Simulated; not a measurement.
AlB$_{2}$H$_{4}$NO (`N[B]1[AlH][B]1O`). The species carries charge 0 and has multiplicity 1.

```xyz
9

N    -1.6976    0.0995   -0.5223
B    -0.3370    0.0926   -0.7128
Al    1.5866   -0.3663   -1.1542
B     0.9024    0.0041    0.7116
O     0.4828   -0.0546    1.9762
H    -2.1535    0.6151    0.2150
H    -2.3346   -0.4233   -1.1037
H     2.5260    0.6473   -1.9523
H     1.0248   -0.6146    2.5424
```

(1) What are the harmonic wavenumbers in cm⁻¹ at PBE0-D4/def2-TZVP (finite differences of forces, unscaled)? (Best estimate.)

(2) Is this a minimum?

(3) Give the ideal-gas thermochemistry at 298.15 K and 1 bar (rigid rotor, harmonic oscillator; point group C1, symmetry number 1).

(4) And at 400, 500, 600, 800 and 1000 K?

(5) Rotational constants (cm⁻¹)?

Answers

(1) The program gave: 109, 156, 211, 324, 364, 391, 446, 522, 537, 556, 564, 606, 938, 987, 1375, 1424, 1617, 1867, 3574, 3662, 3829.

(2) Yes, all 21 modes are real.

(3) Zero-point energy 143.9 kJ/mol; H(298) − E = 165.0 kJ/mol; entropy 338.8 J/(mol·K), of which translation 163.9, rotation 111.9, vibration 63.0; G(298) − E = 64.0 kJ/mol.

(4) 
```tsv
T (K)	H − E (kJ/mol)	S (J/mol/K)	G − E (kJ/mol)
400	177.1	373.7	27.6
500	190.4	403.3	-11.2
600	204.7	429.4	-52.9
800	235.6	473.8	-143.4
1000	268.7	510.6	-241.9
```

(5) 0.1419, 0.1206, 0.06649.

Wall-clock times of runs on this molecule (9 atoms): PBE0-D4/def2-TZVP relaxation, 36 s; PBE0-D4/def2-TZVP vibrational analysis, 2.8 min. They ran on 2 threads of Intel Xeon Platinum 8488C. The hosts were shared, so the times are rough. The program was a development build.
